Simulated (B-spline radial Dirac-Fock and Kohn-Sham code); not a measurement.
**Po⁵⁷⁺: scattering cross sections and density moments**

System: the Po⁵⁷⁺ ion in the configuration [Ar] 3d9.

The run's input, task.json:

```json
{"items": [{
  "Z": 84,
  "q": 57,
  "cfg": [[1, 0, 2], [2, 0, 2], [2, 1, 6], [3, 0, 2], [3, 1, 6], [3, 2, 9]],
  "A": 209,
  "rrms": 5.5628,
  "do": ["scatter"],
  "s": [0.0, 0.05, 0.1, 0.15, 0.2, 0.25, 0.3, 0.35, 0.4, 0.45, 0.5, 0.6, 0.7, 0.8, 0.9, 1.0, 1.1, 1.2, 1.4, 1.6, 1.8, 2.0, 2.5, 3.0, 3.5, 4.0, 5.0, 6.0],
  "pz": [0, 0.1, 0.2, 0.3, 0.4, 0.5, 0.6, 0.8, 1.0, 1.2, 1.4, 1.6, 1.8, 2.0, 2.5, 3.0, 4.0, 5.0, 7.0, 10.0, 15.0, 20.0, 30.0, 40.0, 60.0, 100.0],
  "hv_scatter": [1000, 5000, 8047.8, 10000, 17479.3, 100000, 500000, 1000000]
}]}
```

Run with: `python xray_run.py task.json out`

The computed values come from an atomic code on a B-spline grid: Dirac-Fock densities.

* Sum of ⟨r⟩: 3.166 bohr
* Sum of ⟨r²⟩: 0.5177 bohr²
* Sum of ⟨1/r⟩: 541.71 per bohr
* Langevin diamagnetic susceptibility: -0.410 × 10⁻⁶ cm³/mol
* Lamb shielding (α²/3)Σ⟨1/r⟩: 9616 ppm

Coherent scattering is the Thomson cross section weighted by f₀², without anomalous dispersion; incoherent scattering is Klein-Nishina weighted by S. The Lamb formula is the non-relativistic shielding expression. Electron correlation is left out. A dash stands where the photon energy is too low for the approximation behind that column; near and below the binding energies the other columns are rough too.

```csv
hν (keV),coherent (b),incoherent (b),incoherent per electron (b)
1,484.5,–,–
5,474.0,–,–
8.0478,457.5,–,–
10,443.6,–,–
17.4793,375.1,–,–
100,51.71,8.430,0.312
500,3.125,7.283,0.270
1000,0.8310,5.542,0.205
```

Incoherent scattering overtakes coherent scattering between 100 and 500 keV.
